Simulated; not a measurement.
Abridged output of a molecular run:

```
Functional definition: HF
1415 factors; integrals over basis functions are off by at most 1.1e-3 eV
mean field evaluation 1: about -5335.4340 eV, gradient 3.7e1 eV
mean field evaluation 2: about -5335.6890 eV, gradient 3.7e1 eV
mean field evaluation 4: about -5339.6451 eV, gradient 4.7e0 eV
mean field evaluation 8: about -5339.7408 eV, gradient 4.3e-1 eV
mean field evaluation 16: about -5339.7429 eV, gradient 1.9e-6 eV
mean field -5339.74291060 eV, -196.2319325569 hartree, gradient 1.9e-6 eV, S^2 0.000000; 0 other end points of the search recorded, 0 dependent functions left out; unrestricted orbitals would lower it
5 core orbitals not correlated: weight in the atoms' cores, before any rotation towards them, 1.000 or more for the frozen orbitals, at most 0.000 for the correlated occupied ones
reference -5339.74291060 eV, -196.2319325569 hartree; 13, 13 occupied and 221, 221 virtual orbitals, 1415 factors
second order -21.53140172 eV of doubles, -0.00000000 eV of singles
cycle   1  -21.64703269 eV  change   -1.2e-1 eV  update   1.2e-1
cycle   2  -22.25826327 eV  change   -6.1e-1 eV  update   4.0e-2
cycle   3  -22.42754882 eV  change   -1.7e-1 eV  update   2.0e-2
cycle   4  -22.42170779 eV  change    5.8e-3 eV  update   5.5e-3
cycle   5  -22.42034927 eV  change    1.4e-3 eV  update   2.6e-3
cycle   6  -22.42123270 eV  change   -8.8e-4 eV  update   7.8e-4
cycle   7  -22.42095485 eV  change    2.8e-4 eV  update   4.0e-4
cycle   8  -22.42088541 eV  change    6.9e-5 eV  update   1.6e-4
cycle   9  -22.42090170 eV  change   -1.6e-5 eV  update   7.3e-5
cycle  10  -22.42088511 eV  change    1.7e-5 eV  update   2.4e-5
perturbative correction -1.10756557 eV, -0.0407022839 hartree
Total energy: -5363.27136129 eV, -197.0965871714 hartree
```

Its atoms:

Cartesian coordinates in Å:
```
C 0.9974 1.8477 1.1422
N 0.6185 0.7521 0.3494
C 0.2817 -0.1534 -0.2909
B -0.1756 -1.3396 -1.1216
C -1.5091 -1.7914 -0.8163
H 0.9912 1.5646 2.1966
H 0.3030 2.6761 0.9885
H 2.0024 2.1678 0.8640
H 0.6091 -1.7593 -1.9234
H -2.1438 -1.3347 -0.0612
H -1.9749 -2.6300 -1.3273
```

(1) Which basis set was used?
A. cc-pV(Q+d)Z
B. def2-SVPD
C. def2-TZVPP
D. cc-pV(D+d)Z

(2) Write the keys of the input that set method, charge and spin (a neutral closed shell needs none for the last two).

Answers

(1) C. It gives 239 functions.

(2) 
```yaml
correlation: {method: ccsd_t}
```

Wall-clock times of runs on this molecule (11 atoms): CCSD(T)/def2-SVP single point, 7.5 s; CCSD(T)/def2-TZVPP single point, 10 min. They ran on 2 threads of Arm Neoverse V1. The hosts were shared with other jobs. The program was a development build.
